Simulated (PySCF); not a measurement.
## Core-level binding energies of `CCCBN`

Species: C3H10BN.
Z-matrix (Å and degrees, PBE0-D3(BJ)/def2-SVP geometry), rows numbered from 1:
```
C 
C   1  1.5214
C   2  1.5248  1  113.91
B   3  1.5775  2  117.59  1   179.92
N   4  1.3935  3  122.29  2    -0.28
H   1  1.1022  2  111.09  3   -59.43
H   1  1.1013  2  112.03  3  -179.87
H   1  1.1022  2  111.07  3    59.75
H   2  1.1055  1  109.04  3  -122.56
H   2  1.1055  1  109.05  3   122.58
H   3  1.1075  2  110.05  1   -56.62
H   3  1.1077  2  110.03  1    56.79
H   4  1.2150  3  120.39  2   179.81
H   5  1.0126  4  123.19  3     0.46
H   5  1.0109  4  123.15  3   179.85
```

Computed, not measured: delta-SCF UKS SCAN, pcX-2 on the ionised atom, pcseg-1 elsewhere, spin-free X2C (PySCF). Binding energies are ΔSCF values: E(core-ionised, relaxed orbitals) − E(ground state) at a fixed geometry, referred to the vacuum level.

List the computed XPS lines with their assignment.

| atom(s) | bonded to | level | binding energy (eV) | above the level's lowest (eV) | count |
| --- | --- | --- | --- | --- | --- |
| C1 | C and 3 H | C 1s | 290.39 | +0.67 | 1 |
| C2 | 2 C and 2 H | C 1s | 290.42 | +0.70 | 1 |
| C3 | C, 2 H and B | C 1s | 289.72 | 0.00 | 1 |
| B4 | N, C and H | B 1s | 195.29 | 0.00 | 1 |
| N5 | 2 H and B | N 1s | 405.13 | 0.00 | 1 |

The listed C 1s values span 0.70 eV, from C3 (bonded to C, 2 H and B) to C2 (bonded to 2 C and 2 H). Summing the Pauling electronegativity differences to the bonded atoms, each weighted by its formal bond order, gives -1.21 for the lowest site and -0.70 for the highest; no listed site has a larger sum than the highest. The values 290.39 and 290.42 eV lie too close for their order to be trusted.

Which photon energy gives electrons from N 1s of N5 a kinetic energy of 200 eV, and what is their de Broglie wavelength?

hν = 405.13 + 200 = 605.13 eV, recoil neglected; λ = 12.264 Å/√(E/eV) = 0.87 Å.

One conformer (not necessarily the lowest) at the PBE0-D3(BJ)/def2-SVP geometry, without solvent, vibrations or thermal averaging.

The PySCF run behind this (15 atoms in its input) needed 64 s on one thread of Arm Neoverse N1, with a peak memory of 0.54 GiB. The host was shared, so the time is rough.
